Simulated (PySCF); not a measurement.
## Radial density of Rn(48+) (radon, charge +48)

UHF, [Kr] 4d2, high-spin 3F determinant. Calculation: PySCF 2.14, in an uncontracted even-tempered set (17 s from 6.1 bohr⁻², ratio 2.5; 11 p from 8 bohr⁻², ratio 2.5; 8 d from 8 bohr⁻², ratio 2.5; 4 f from 32 bohr⁻², ratio 2.7; 3 g from 49 bohr⁻², ratio 2.7); the non-relativistic Hamiltonian (point nucleus).

```
r (bohr)  4πr²ρ (e/bohr)  4πr²(ρα − ρβ)
0.000340          0.6284         0.0000
0.000572           1.708         0.0000
0.000962           4.520         0.0000
 0.00162           11.42         0.0000
 0.00272           26.74        -0.0001
 0.00458           55.08        -0.0001
 0.00770           91.89        -0.0001
  0.0130           111.6         0.0021
  0.0218           103.3         0.0320
  0.0366           131.3         0.3163
  0.0616           150.7         1.7535
   0.104           127.8         3.1705
   0.174           114.1        -0.0395
   0.293           45.91         7.3092
   0.493           15.48         2.4645
   0.830          0.1114         0.0230
```

A non-relativistic calculation at this Z misses sizeable relativistic shifts. Spin-orbit coupling is strong in this species (close to jj coupling), so the high-spin LS determinant is a model state, not a physical level.

Q: Where is the radial spin density 4πr²(ρα − ρβ) most negative, and why is it negative at all?

A: Around r = 0.174 bohr, down to -0.0395 e/bohr: exchange with the open shell polarises the paired shells in an unrestricted calculation.
